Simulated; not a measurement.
```yaml
crystal:
  periodic: [false, false, false]
  atoms:
    - {symbol: C, position_ang: [-0.426014, -0.887596, 0.803718]}
    - {symbol: Si, position_ang: [0.477488, 0.026140, -0.502830]}
    - {symbol: F, position_ang: [2.043240, -0.047591, -0.279431]}
    - {symbol: Cl, position_ang: [0.058982, -0.657193, -2.363688]}
    - {symbol: C, position_ang: [0.042417, 1.819642, -0.473438]}
    - {symbol: N, position_ang: [-0.268925, 2.926751, -0.420912]}
    - {symbol: H, position_ang: [-0.173418, -0.485612, 1.787678]}
    - {symbol: H, position_ang: [-1.503686, -0.793936, 0.654476]}
    - {symbol: H, position_ang: [-0.161585, -1.946905, 0.777327]}
basis:
  gaussian: {orbitals: STO-3G, final_grid: {core_spheres: 1, valence_spheres: 1, degree: 3}}
hamiltonian: {xc: {name: wB97M-V}}
scf: {lower_state_search: full}
output: {forces: true}
```

```sh
$ dft run in.yaml --threads 2 --pin off --events-out ev --progress --plain --max-ram 32768MiB --backend cpu
```

Shortened log:

```
Functional definition: wB97M-V
  name "wB97M-V"
  cite "Mardirossian & Head-Gordon, J. Chem. Phys. 144, 214110 (2016) doi:10.1063/1.4952647"
  cite "Becke, J. Chem. Phys. 107, 8554 (1997) doi:10.1063/1.475007"
  cite "Vydrov & Van Voorhis, J. Chem. Phys. 133, 244103 (2010) doi:10.1063/1.3521275"
  # Of w^i u^j: cxij and so on, Table III.
  parameter omega = 0.3/bohr
  parameter cx = 0.15
  parameter cx01 = 1.007
  parameter cx10 = 0.259
  parameter css00 = 0.443
  parameter css04 = -1.437
  parameter css10 = -4.535
  parameter css20 = -3.390
  parameter css43 = 4.278
  parameter cos00 = 1.000
  parameter cos10 = 1.358
  parameter cos20 = 2.924
  parameter cos21 = -8.812
  parameter cos60 = -1.390
  parameter cos61 = 9.142
  parameter b = 6.0
  parameter c = 0.01
  gx(w, u) = 1 - cx + cx01*u + cx10*w
  gss(w, u) = css00 + css04*u^4 + css10*w + css20*w^2 + css43*w^4*u^3
  gos(w, u) = cos00 + cos10*w + (cos20 + cos21*u)*w^2 + (cos60 + cos61*u)*w^6
  exchange = spin_sum(e_x_unif_sr(omega)*gx(b97_w, b97_u_x)) + cx*exact_x_sr(omega) + exact_x_lr(omega)
  correlation = spin_sum(e_c_pw_mod_same_spin*gss(b97_w, b97_u_same))
      + integral(e_c_pw_mod_opposite_spin*gos(b97_w_opposite, b97_u_opposite)) + vv10(b, c)
513 factors; integrals over basis functions are off by at most 3.3e-5 eV
182 factors; integrals over basis functions are off by at most 1.2e-6 eV
mean field evaluation 1: about -26416.3752 eV, gradient 4.2e1 eV
mean field evaluation 2: about -26392.4434 eV, gradient 4.0e1 eV
mean field evaluation 4: about -26397.8987 eV, gradient 4.7e0 eV
mean field evaluation 8: about -26397.9894 eV, gradient 7.8e-2 eV
mean field -26397.98956363 eV, -970.1082232635 hartree, gradient 3.8e-5 eV, S^2 0.000000; 0 other end points of the search recorded, 0 dependent functions left out
the calculation of the forces begins
reference -26397.98957491 eV, -970.1082236778 hartree; 31, 31 occupied and 10, 10 virtual orbitals, 513 factors
Total energy: -26397.98957491 eV, -970.1082236778 hartree
Atom 0 at    -0.426014    -0.887596     0.803718 Å, force     2.001146     1.727756    -0.699551 eV/Å
Atom 1 at     0.477488     0.026140    -0.502830 Å, force     2.845686     0.041435     7.537081 eV/Å
Atom 2 at     2.043240    -0.047591    -0.279431 Å, force    -6.531783     1.867385    -3.706863 eV/Å
Atom 3 at     0.058982    -0.657193    -2.363688 Å, force     0.579157     0.717145    -0.370865 eV/Å
Atom 4 at     0.042417     1.819642    -0.473438 Å, force     0.650675     2.352683     4.432489 eV/Å
Atom 5 at    -0.268925     2.926751    -0.420912 Å, force     1.468737    -6.868578    -4.029447 eV/Å
Atom 6 at    -0.173418    -0.485612     1.787678 Å, force    -1.009916    -1.458994    -2.981394 eV/Å
Atom 7 at    -1.503686    -0.793936     0.654476 Å, force     0.873154    -0.101231     0.243727 eV/Å
Atom 8 at    -0.161585    -1.946905     0.777327 Å, force    -0.876856     1.722399    -0.425178 eV/Å
Dipole moment:     0.069641    -0.588241     0.542681 e Å
```

(1) What is wrong with this run?

## Answers

(1) The integration grid is far too coarse. The calculation finished and met its thresholds. The result belongs to that input, not to the molecule as meant.
